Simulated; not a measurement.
All-electron atom: neutral tennessine in [Rn] 5f14 6d10 7s2 7p5 (a chosen configuration; the ground configuration is not known). All-electron calculation, Dirac Kohn-Sham, exchange-only PBE, spin-unpolarised, spherical densities, finite nucleus; open shells are shared between the two j in proportion to 2j + 1; Fermi nuclear charge, rms radius 6.13 fm (estimated from 0.836 A^(1/3) + 0.57 fm). Program: a radial shooting solver on a logarithmic mesh with Libxc functionals.

Normalised radial functions P(r) = r R(r) (large component), r in bohr:

| r | 6p3/2 | 6d3/2 |
|---|---|---|
| 0.001829 | 0.0116 | 0.0005 |
| 0.002518 | 0.0198 | 0.0010 |
| 0.003468 | 0.0333 | 0.0020 |
| 0.004814 | 0.0554 | 0.0040 |
| 0.00663 | 0.0881 | 0.0080 |
| 0.00913 | 0.1336 | 0.0160 |
| 0.01257 | 0.1893 | 0.0315 |
| 0.01745 | 0.2425 | 0.0610 |
| 0.02404 | 0.2581 | 0.1098 |
| 0.0331 | 0.1897 | 0.1801 |
| 0.04558 | 0.0049 | 0.2552 |
| 0.06277 | -0.2398 | 0.2816 |
| 0.08714 | -0.3421 | 0.1703 |
| 0.12 | -0.0817 | -0.1010 |
| 0.1653 | 0.3703 | -0.3575 |
| 0.2276 | 0.3871 | -0.2643 |
| 0.3159 | -0.2803 | 0.2416 |
| 0.4351 | -0.6590 | 0.5482 |
| 0.5992 | 0.0337 | 0.1213 |
| 0.8251 | 0.9882 | -0.6668 |
| 1.136 | 1.1111 | -1.0299 |
| 1.577 | 0.5837 | -0.7859 |
| 2.172 | 0.1650 | -0.3709 |
| 2.992 | 0.0235 | -0.1101 |
| 4.12 | 0.0014 | -0.0192 |
| 5.719 | 0.0000 | -0.0016 |
| 7.876 | 0.0000 | -0.0001 |
| 10.85 | 0.0000 | 0.0000 |

6p3/2: eigenvalue -87.886 eV, 4 radial nodes at r = 0.0459, 0.127, 0.281, 0.593 bohr, <r> = 1.08 bohr, 90 % of the charge inside 1.53 bohr. 6d3/2: eigenvalue -33.031 eV, 3 radial nodes at r = 0.108, 0.274, 0.630 bohr, <r> = 1.31 bohr, 90 % of the charge inside 1.91 bohr.

Timing: the calculation behind this took 0.22 s of wall time on one thread (processor not recorded).
